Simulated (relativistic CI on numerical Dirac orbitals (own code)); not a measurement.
Method of calculation: Dirac-Coulomb-Breit CI, separate exchange-only KLI orbitals for each configuration, model QED (radiative potential, 1s self-energy scaled to tabulated hydrogen-like ionisation energies), unscaled Slater integrals (own radial code, finite nucleus).

The strongest absorption lines from the ground level of an ion, among the configurations computed and to levels below about 519 eV (vacuum wavelength in Å, gf): 23.960 (0.066), 24.010 (0.15), 24.073 (0.13), 24.199 (10), 24.537 (0.045), 25.255 (6.8), 26.158 (0.037), 26.319 (0.98).

Problem. Which ion is it?
A. Nh⁵⁷⁺
B. Mt⁵⁵⁺
C. Db⁴⁹⁺
D. Mt⁵³⁺

Solution. D. Mt⁵³⁺ has 56 electrons and the ground level 4s2.4p6.4d10.4f10 5I_8; the strongest line goes to 4s2.4p6.4d9.4f11 5H°_7. The pattern of lines fixes the number of electrons, and along that sequence the line energies rise steadily with the charge (about as its square where n changes within one kind of shell, about linearly where n is kept but much faster in heavy ions where fine structure, which grows about as Z⁴, sets the gap, and irregularly where shells cross), which fixes Z. Configurations outside the model, such as inner-shell arrays, can give stronger lines. At this charge energies of transitions that change n are usually good to better than 1 %, and those within a shell (Δn = 0) to a few per cent.

LS names give the leading component of a level, which can be under half, so a name can repeat, a term be missing and a line seem to break the LS rules.

The calculation behind this took 2.1 s of wall time on one thread (processor not recorded).
